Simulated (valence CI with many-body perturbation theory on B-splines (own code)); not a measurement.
## Og³⁵⁺: M1 decay

Computed by valence CI with perturbative core correlation (CI+MBPT): five valence electrons over a frozen Dirac-Fock core [Xe] 4f14 5d10, a basis of 7 s, 7 p, 7 d, 7 f, 4 g, 2 h functions for each j, with the one-electron correlation potential Σ1 (screened to all orders), the two-electron term Σ2, the three-electron term Σ3, Breit, model QED; selected single and double excitations, second order for the rest, scaled by the run's own slope (own B-spline code, finite nucleus).

No measured spectrum was set against this ion. As an estimate, large intervals hold to a few tenths of a per cent, small ones and those within an open d or f shell to about a per cent. Core correlation moves these levels by up to 20000 cm⁻¹, and in measured spectra 5 to 20 % of such shifts remained as error; rates that hang on mixing are uncertain with them. Among the levels kept, up to 370 cm⁻¹ of a level comes from second order outside the variational space, and about a tenth of that is noise between levels of different J, which matters for small intervals. The start configuration was taken from a lighter ion of the sequence.

Lines 1 to 50 of 120 in falling wavelength, among levels below 229130 cm⁻¹, chosen from the decays that carry over 1 % of a level's rate. Wavelengths and rates use the calculated energies. Weak lines are less certain than strong ones. Lines between different terms over intervals too small for the method are left out, as are lines whose strength nearly cancels.

Levels are named by their leading jj configuration (3d3/2^4 stands for four electrons in 3d with j = 3/2), which in mixed levels can hold well under half, so a name can repeat and another be missing. Letters in brackets count levels of one name in rising energy.

| λ vac (Å) | Upper | Lower | Type | A (s⁻¹) | Branch % |
| --- | --- | --- | --- | --- | --- |
| 82750 | (5f5/2^3 5f7/2^2) J=21/2 | (5f5/2^3 5f7/2^2) J=19/2 | M1 | 1.45e-02 | 100.0 |
| 28120 | (5f5/2^4 5f7/2) J=13/2 | (5f5/2^4 5f7/2) J=11/2 [a] | M1 | 5.89e-01 | 5.0 |
| 16780 | (5f5/2^3 5f7/2^2) J=17/2 [b] | (5f5/2^3 5f7/2^2) J=15/2 [b] | M1 | 1.76e+00 | 25.6 |
| 16480 | (5f5/2^4 5f7/2) J=11/2 [a] | (5f5/2^4 5f7/2) J=9/2 [a] | M1 | 3.75e+00 | 100.0 |
| 11960 | (5f5/2^4 5f7/2) J=1/2 | (5f5/2^4 5f7/2) J=3/2 [a] | M1 | 2.79e+01 | 80.0 |
| 11020 | (5f5/2^4 5f7/2) J=3/2 [b] | (5f5/2^4 5f7/2) J=5/2 [b] | M1 | 7.49e+00 | 1.5 |
| 9240 | (5f5/2^4 5f7/2) J=13/2 | (5f5/2^4 5f7/2) J=15/2 | M1 | 1.12e+01 | 95.0 |
| 9173 | (5f5/2^4 5f7/2) J=9/2 [b] | (5f5/2^4 5f7/2) J=7/2 [b] | M1 | 2.23e+01 | 5.9 |
| 7846 | (5f5/2^4 5f7/2) J=11/2 [b] | (5f5/2^4 5f7/2) J=9/2 [b] | M1 | 2.10e+01 | 11.5 |
| 6603 | (5f5/2^4 6s) J=9/2 | (5f5/2^4 6s) J=7/2 | M1 | 1.02e+02 | 31.3 |
| 6535 | (5f5/2^3 5f7/2^2) J=19/2 | (5f5/2^3 5f7/2^2) J=17/2 [a] | M1 | 4.97e+01 | 97.0 |
| 5833 | (5f5/2^4 5f7/2) J=5/2 [b] | (5f5/2^4 5f7/2) J=7/2 [b] | M1 | 4.89e+01 | 1.8 |
| 5469 | (5f5/2^3 5f7/2^2) J=17/2 [b] | (5f5/2^3 5f7/2^2) J=17/2 [a] | M1 | 1.59e+00 | 23.2 |
| 5205 | (5f5/2^4 5f7/2) J=9/2 [b] | (5f5/2^4 5f7/2) J=11/2 [a] | M1 | 2.54e+01 | 6.8 |
| 4010 | (5f5/2^4 5f7/2) J=9/2 [a] | (5f5/2^4 5f7/2) J=7/2 [a] | M1 | 3.66e+02 | 98.9 |
| 3956 | (5f5/2^4 5f7/2) J=9/2 [b] | (5f5/2^4 5f7/2) J=9/2 [a] | M1 | 3.62e+01 | 9.6 |
| 3778 | (5f5/2^3 5f7/2^2) J=17/2 [b] | (5f5/2^3 5f7/2^2) J=15/2 [a] | M1 | 2.18e+00 | 31.8 |
| 3613 | (5f5/2^3 5f7/2^2) J=13/2 [c] | (5f5/2^3 5f7/2^2) J=11/2 [a] | M1 | 1.88e+02 | 2.7 |
| 3521 | (5f5/2^4 5f7/2) J=11/2 [b] | (5f5/2^4 5f7/2) J=13/2 | M1 | 8.32e+01 | 45.5 |
| 3202 | (5f5/2^3 5f7/2^2) J=9/2 [c] | (5f5/2^3 5f7/2^2) J=9/2 [a] | M1 | 1.68e+02 | 1.3 |
| 3129 | (5f5/2^4 5f7/2) J=11/2 [b] | (5f5/2^4 5f7/2) J=11/2 [a] | M1 | 3.82e+01 | 20.9 |
| 2958 | (5f5/2^4 5f7/2) J=7/2 [b] | (5f5/2^4 5f7/2) J=5/2 [a] | M1 | 6.83e+02 | 41.9 |
| 2630 | (5f5/2^4 5f7/2) J=11/2 [b] | (5f5/2^4 5f7/2) J=9/2 [a] | M1 | 4.00e+01 | 21.9 |
| 2544 | (5f5/2^4 5f7/2) J=7/2 [b] | (5f5/2^4 5f7/2) J=7/2 [a] | M1 | 3.71e+02 | 22.8 |
| 2116 | (5f5/2^4 5f7/2) J=5/2 [b] | (5f5/2^4 5f7/2) J=3/2 [a] | M1 | 4.20e+02 | 15.4 |
| 2085 | (5f5/2^4 5f7/2) J=3/2 [b] | (5f5/2^4 5f7/2) J=1/2 | M1 | 3.76e+01 | 7.4 |
| 2066 | (5f5/2^3 5f7/2^2) J=13/2 [a] | (5f5/2^4 5f7/2) J=11/2 [b] | M1 | 2.25e+02 | 1.3 |
| 1991 | (5f5/2^4 5f7/2) J=9/2 [b] | (5f5/2^4 5f7/2) J=7/2 [a] | M1 | 2.89e+02 | 76.9 |
| 1963 | (5f5/2^4 5f7/2) J=5/2 [b] | (5f5/2^4 5f7/2) J=5/2 [a] | M1 | 3.22e+02 | 11.8 |
| 1949 | (5f5/2^4 5f7/2) J=7/2 [c] | (5f5/2^4 5f7/2) J=5/2 [b] | M1 | 4.41e+02 | 16.7 |
| 1775 | (5f5/2^4 5f7/2) J=3/2 [b] | (5f5/2^4 5f7/2) J=3/2 [a] | M1 | 6.69e+01 | 13.2 |
| 1771 | (5f5/2^4 5f7/2) J=5/2 [b] | (5f5/2^4 5f7/2) J=7/2 [a] | M1 | 2.38e+02 | 8.7 |
| 1749 | (5f5/2^3 5f7/2^2) J=11/2 [a] | (5f5/2^4 5f7/2) J=9/2 [b] | M1 | 5.17e+02 | 2.6 |
| 1737 | (5f5/2^4 5f7/2) J=7/2 [c] | (5f5/2^4 5f7/2) J=9/2 [b] | M1 | 3.36e+02 | 12.7 |
| 1683 | (5f5/2^3 5f7/2^2) J=9/2 [b] | (5f5/2^4 5f7/2) J=11/2 [b] | M1 | 6.49e+02 | 3.4 |
| 1666 | (5f5/2^4 5f7/2) J=3/2 [b] | (5f5/2^4 5f7/2) J=5/2 [a] | M1 | 5.97e+01 | 11.8 |
| 1640 | (5f5/2^3 5f7/2^2) J=3/2 [b] | (5f5/2^4 5f7/2) J=3/2 [b] | M1 | 1.75e+03 | 13.1 |
| 1630 | (5f5/2^3 5f7/2^2) J=5/2 [b] | (5f5/2^4 5f7/2) J=5/2 [b] | M1 | 1.20e+03 | 4.2 |
| 1489 | (5f5/2^3 5f7/2^2) J=7/2 [a] | (5f5/2^4 5f7/2) J=7/2 [b] | M1 | 2.87e+03 | 9.1 |
| 1461 | (5f5/2^3 5f7/2^2) J=11/2 [b] | (5f5/2^4 5f7/2) J=11/2 [b] | M1 | 9.43e+01 | 1.2 |
| 1428 | (5f5/2^3 5f7/2^2) J=3/2 [b] | (5f5/2^4 5f7/2) J=5/2 [b] | M1 | 2.38e+03 | 17.8 |
| 1415 | (5f5/2^3 5f7/2^2) J=7/2 [b] | (5f5/2^4 5f7/2) J=9/2 [b] | M1 | 2.93e+02 | 1.8 |
| 1393 | (5f5/2^3 5f7/2^2) J=9/2 [a] | (5f5/2^4 5f7/2) J=9/2 [a] | M1 | 3.05e+03 | 7.6 |
| 1385 | (5f5/2^3 5f7/2^2) J=9/2 [b] | (5f5/2^4 5f7/2) J=9/2 [b] | M1 | 5.95e+03 | 31.3 |
| 1377 | (5f5/2^3 5f7/2^2) J=15/2 [a] | (5f5/2^4 5f7/2) J=13/2 | M1 | 2.13e+03 | 11.7 |
| 1360 | (5f5/2^3 5f7/2^2) J=11/2 [c] | (5f5/2^4 5f7/2) J=11/2 [b] | M1 | 9.82e+03 | 62.7 |
| 1340 | (5f5/2^3 5f7/2 6s) J=9/2 | (5f5/2^4 6s) J=9/2 | M1 | 1.18e+03 | 1.8 |
| 1340 | (5f5/2^3 5f7/2^2) J=9/2 [d] | (5f5/2^4 5f7/2) J=11/2 [b] | M1 | 1.10e+03 | 3.9 |
| 1336 | (5f5/2^3 5f7/2 6s) J=11/2 | (5f5/2^4 6s) J=9/2 | M1 | 1.69e+04 | 54.0 |
| 1309 | (5f5/2^3 5f7/2^2) J=11/2 [a] | (5f5/2^4 5f7/2) J=11/2 [a] | M1 | 7.02e+03 | 35.0 |

Cost: the calculation behind this took 22 min of wall time on one thread of Intel Xeon at 2.3 GHz. The host was shared with other jobs.
